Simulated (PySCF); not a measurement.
**Successive ionisation energies of plutonium**

Calculated with PySCF 2.14, two-component X2C-1e (Gaussian nucleus, no Breit or QED terms), each ion in its own even-tempered basis; GMP2 freezes the deep shells of the larger ions and drops the highest virtual spinors; eV.

```
  ion      configuration  GHF (spin-free)  GHF (screened spin-orbit)  GMP2 (screened spin-orbit)       NIST         kind
Pu⁶⁰⁺  [Ar] 3d10 4s2 4p4           4067.4                     3985.9                      3986.9  3993 ± 10  theoretical
Pu⁶¹⁺  [Ar] 3d10 4s2 4p3           4164.3                     4059.9                      4060.9  4068 ± 12  theoretical
Pu⁶²⁺  [Ar] 3d10 4s2 4p2           4241.3                     4486.3                      4487.8  4496 ± 15  theoretical
Pu⁶³⁺  [Ar] 3d10 4s2 4p1           4314.9                     4572.3                      4572.9  4585 ± 19  theoretical
Pu⁶⁴⁺      [Ar] 3d10 4s2           4779.7                     4778.1                      4781.2  4807 ± 24  theoretical
Pu⁶⁵⁺      [Ar] 3d10 4s1           4862.9                     4861.4                      4862.8  4890 ± 30  theoretical
Pu⁶⁶⁺          [Ar] 3d10           7914.5                     7828.4                      7829.8  7830 ± 40  theoretical
Pu⁶⁷⁺           [Ar] 3d9           8079.7                     7996.1                      7997.6  7990 ± 40  theoretical
Pu⁶⁸⁺           [Ar] 3d8           8257.9                     8173.5                      8174.7  8170 ± 50  theoretical
Pu⁶⁹⁺           [Ar] 3d7           8437.8                     8362.8                      8363.0  8360 ± 50  theoretical
Pu⁷⁰⁺           [Ar] 3d6           8607.3                     8543.0                      8542.7  8540 ± 60  theoretical
Pu⁷¹⁺           [Ar] 3d5           8843.8                     8718.4                      8718.2  8710 ± 60  theoretical
```

(1) Where is the largest relative jump?

Results:

(1) From Pu⁶⁵⁺ to Pu⁶⁶⁺: 4862.8 to 7829.8 eV, where the electron removed from [Ar] 3d10 comes from a deeper shell or subshell.
